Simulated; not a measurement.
Polarisabilities and homonuclear dispersion coefficients (atomic units). Method: scalar-relativistic Kohn-Sham, LDA (Slater exchange, Perdew-Wang correlation), spin-polarised, spherical densities, finite nucleus; open shells are filled with parallel spins first (spin-orbit coupling, left out, can overturn this in heavy ions); Fermi nuclear charge, rms radius of each element as measured or else 0.836 A^(1/3) + 0.57 fm; computed with a radial shooting solver on a logarithmic mesh with Libxc functionals. Response by self-consistent Sternheimer equations with the Hartree and adiabatic LDA kernel, the relativistic mass of each level held fixed and spin-orbit coupling left out. For heavy and open-shell atoms this level of theory can miss by tens of per cent. "Uncoupled" leaves out the induced potential. Quadrupole and octupole values are given only where no p, d or f shell is open.

\begin{tabular}{lrrrrrrrr}
species & configuration & alpha1 (bohr^3) & alpha1, uncoupled & alpha2 (bohr^5) & alpha3 (bohr^7) & C6 & C8 & recommended alpha1 \\ \hline
Sr2+ & [Kr] & 5.933 & 9.381 & 18.03 & 115.3 & 29.52 & 501.7 & - \\
Ta & [Xe] 4f14 5d3 6s2 & 77.30 & 160.4 & - & - & 967.6 & - & 74 +/- 20 \\
Np & [Rn] 5f4 6d1 7s2 & 139.7 & 276.5 & - & - & - & - & 151 +/- 20 \\
Mn & [Ar] 3d5 4s2 & 65.72 & 119.0 & - & - & 606.4 & - & 68 +/- 9 \\
Pm2+ & [Xe] 4f5 & 11.45 & 26.48 & - & - & 61.90 & - & - \\
Ca & [Ar] 4s2 & 146.5 & 271.8 & 3204 & 70860 & 1953 & 215900 & 160.8 +/- 4 \\
Hg+ & [Xe] 4f14 5d10 6s1 & 18.25 & 32.94 & 95.18 & 905.5 & 138.5 & 3461 & - \\
\end{tabular}

Recommended values: Schwerdtfeger and Nagle, table of static dipole polarisabilities (2023 update), measured or computed.

Cost: 7 timed runs behind this needed 1.1 to 6.7 s of wall time each (median 3.3 s), on one thread (processor not recorded).
